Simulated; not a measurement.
Reactions of `CN=CCl`.

Isolated molecules relaxed with PBE0-D4/def2-TZVP; ΔE leaves out vibrations. CCSD(T)/CBS is the MP2 limit (def2-TZVPP, def2-QZVPP) plus CCSD(T) − MP2 in def2-TZVPP, frozen cores. This one scheme is used for every species, atoms too. Double bonds are as drawn, so ΔE can hold a change between cis and trans. Open shells (•) are unrestricted, without spin–orbit coupling. Spin–orbit coupling would lower the free atoms: a little for C, Cl. Each species was taken in one conformer, which may not be the lowest. Close contacts that the SMILES don't draw, and that count in the energies: O···B 1.68 Å in `BCO`.

Q: Order these by ΔE at CCSD(T)/CBS, lowest first. (Estimate.)
A. `C/N=C/Cl` → `C=C(N)Cl`
B. `C/N=C/Cl` → 2 C• + Cl• + 4 H• + N•
C. `C/N=C/Cl` → `[CH2]` (triplet) + `N=CCl`
D. `C/N=C/Cl` + `[SiH3]O[Si]S` → `CS[Si]O[SiH3]` + `N=CCl`
E. `C/N=C/Cl` + CH₃NH₂ → `C/N=C/NC` + HCl
F. `C/N=C/Cl` + `BCO` → `BCO/C=N/C` + HCl

A: E (-52.4 kJ/mol), F (-42.4 kJ/mol), A (-17.3 kJ/mol), D (-8.9 kJ/mol), C (+417.2 kJ/mol), B (+2978.9 kJ/mol).

Largest T1 diagnostic: 0.015, for `[SiH3]O[Si]S`.

Wall times of runs on species here (2 to 14 atoms): PBE0-D4/def2-TZVPP single point (11 runs), 0.2 to 3.3 s each; PBE0-D4/def2-TZVP vibrational analysis (10 runs), 1.5 s to 3.6 min each. They ran on 2 to 4 threads of various AMD EPYC, Arm Neoverse and Intel Xeon processors (where recorded). Some hosts were shared with other jobs. The program was a development build.
